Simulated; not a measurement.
Level of theory: PBE0-D3(BJ)/def2-SVP // PBE-D3(BJ)/def2-SVP. Gas-phase values, no solvent.

Reference species: cubic cage (HSiO1.5)7(methylSiO1.5) (neutral, multiplicity 1).

```json
{
  "dipole_moment": "1.20 D",
  "LUMO": "0.56 eV"
}
```

Changed species: cubic cage (HSiO1.5)7(ethylSiO1.5) (Y = ethyl; the reference has Y = methyl).

Q: Give the shifts of the dipole moment and LUMO.

A: the dipole moment stays essentially unchanged; the LUMO falls by 0.05 eV, to 0.51 eV.
